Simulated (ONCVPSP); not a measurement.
**Pseudopotential generation for Pt (Z = 78): ONCV, PBE, scalar-relativistic.**

Input for ONCVPSP 4.0.1:

```
# ATOM AND REFERENCE CONFIGURATION
# atsym  z   nc   nv     iexc    psfile
  Pt 78.00   10    3        4      upf
#
#   n    l    f
    1    0    2.00
    2    0    2.00
    2    1    6.00
    3    0    2.00
    3    1    6.00
    3    2   10.00
    4    0    2.00
    4    1    6.00
    4    2   10.00
    4    3   14.00
    5    0    2.00
    5    1    6.00
    5    2    8.00
#
# PSEUDOPOTENTIAL AND OPTIMIZATION
# lmax
    2
#
#   l,   rc,      ep,       ncon, nbas, qcut
    0    1.60    0.00    5    8    7.90
    1    1.75    0.00    5   10    9.90
    2    1.65    0.00    3    5    6.60
#
# LOCAL POTENTIAL
# lloc, lpopt,  rc(5),   dvloc0
    4    5    1.20    1.00
#
# VANDERBILT-KLEINMAN-BYLANDER PROJECTORs
# l, nproj, debl
    0    1    0.30
    1    3    3.90
    2    2    2.40
#
# MODEL CORE CHARGE
# icmod, fcfact, rcfact
    3    5.25    1.20
#
# LOG DERIVATIVE ANALYSIS
# epsh1, epsh2, depsh
   -6.00    5.00    0.04
#
# OUTPUT GRID
# rlmax, drl
    6.00    0.01
#
# TEST CONFIGURATIONS
# ncnf
    4
# nvcnf
#   n    l    f
    4
    5    0    2.00
    5    1    6.00
    5    2    9.00
    6    0    1.00
#
    3
    5    0    2.00
    5    1    6.00
    5    2    9.00
#
    3
    5    0    2.00
    5    1    6.00
    5    2    7.00
#
    3
    5    0    2.00
    5    1    6.00
    5    2   10.00
#
```

Command:

```bash
oncvpsp.x < Pt.dat > Pt.out
```

Output (shortened: citation, most of the input echo, consistency checks and plot data are left out):

```
ONCVPSP  (Optimized Norm-Conservinng Vanderbilt PSeudopotential)
scalar-relativistic version 4.0.1

test_data: must have ncon+3 <= nbas <= ncon+5, l=   2
 for nproj=2
ERROR: test_data found   1 ERROR; stopping
```

The run stopped because the input breaks a rule of the program on the basis size: nbas must lie between ncon + 3 and ncon + 5.

The run took about 0.01 s on one core of a shared server CPU.
